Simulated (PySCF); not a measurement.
Compound: 2-vinylpyridine, C7H7N.
Numbering: `[CH2:1]=[CH:2][c:3]1[cH:4][cH:5][cH:6][cH:7][n:8]1` (hydrogens: H9, H10 on C1; H11 on C2; H12 on C4; H13 on C5; H14 on C6; H15 on C7)

Cartesian coordinates in Å at the GFN2-xTB level; atoms count from 1:
```
atom  x, y, z in Å
C1     2.7853    0.1070    0.3997
C2     1.7725   -0.6805    0.0609
C3     0.3883   -0.2246   -0.0072
C4    -0.6329   -1.1083   -0.3690
C5    -1.9346   -0.6450   -0.4249
C6    -2.1848    0.6838   -0.1187
C7    -1.1050    1.4842    0.2288
N8     0.1375    1.0523    0.2838
H9     2.6106    1.1407    0.6429
H10    3.7995   -0.2507    0.4431
H11    1.9323   -1.7222   -0.1858
H12   -0.4018   -2.1376   -0.6007
H13   -2.7422   -1.3081   -0.7024
H14   -3.1849    1.0874   -0.1481
H15   -1.2441    2.5296    0.4757
```

Theory: TDDFT CAM-B3LYP/def2-SVPD, vertical, gas phase, core orbitals frozen in the response (PySCF).

Transition dipole moments from the ground state, in atomic units and in the frame of the coordinates above (overall signs are arbitrary), for the states with f of 0.002 or more among the lowest 7:

```json
{"state": "S1", "E (eV)": "4.708", "μx": "-0.015", "μy": "-0.033", "μz": "0.130"}
{"state": "S2", "E (eV)": "4.955", "μx": "-1.368", "μy": "0.291", "μz": "-0.109"}
{"state": "S4", "E (eV)": "5.583", "μx": "-1.268", "μy": "-0.261", "μz": "-0.237"}
{"state": "S5", "E (eV)": "6.594", "μx": "-0.312", "μy": "-0.705", "μz": "-0.221"}
{"state": "S6", "E (eV)": "6.798", "μx": "-0.031", "μy": "-0.063", "μz": "0.250"}
{"state": "S7", "E (eV)": "6.984", "μx": "-1.401", "μy": "-0.252", "μz": "-0.252"}
```

**Question.** What oscillator strength does each state have?

**Answer.** f = (2/3) ΔE |μ|² with ΔE in hartree (27.2114 eV).

```json
{"state": "S1", "|μ|² (au)": "0.018", "|μ| (D)": "0.34", "f": "0.002"}
{"state": "S2", "|μ|² (au)": "1.968", "|μ| (D)": "3.57", "f": "0.239"}
{"state": "S4", "|μ|² (au)": "1.731", "|μ| (D)": "3.34", "f": "0.237"}
{"state": "S5", "|μ|² (au)": "0.643", "|μ| (D)": "2.04", "f": "0.104"}
{"state": "S6", "|μ|² (au)": "0.067", "|μ| (D)": "0.66", "f": "0.011"}
{"state": "S7", "|μ|² (au)": "2.090", "|μ| (D)": "3.67", "f": "0.358"}
```

**Question.** The point group is Cs. Which irreducible representation does each state belong to?

**Answer.** Polarised normal to the mirror plane, so A″: S1 and S6. Polarised in the mirror plane, so A′: S2, S4, S5 and S7.

**Question.** What angle do the transition dipoles of S4 and S7 make?

**Answer.** |cos θ| = |μa·μb| / (|μa| |μb|) = 1.00, so θ ≈ 1° (taken between 0 and 90°, since the signs are arbitrary).

**Question.** What peak molar absorption coefficient would the strongest computed level give as a lone Gaussian band 0.4 eV wide at half height?

**Answer.** ε(max) = 2.175×10⁸ f / FWHM, with the width in cm⁻¹. S7: 2.175×10⁸ × 0.3575 / 3226 ≈ 24000 L mol⁻¹ cm⁻¹.

Time: 65 s. Hardware: one thread, Arm Neoverse V1, on a shared host.

One conformer stands for the species.
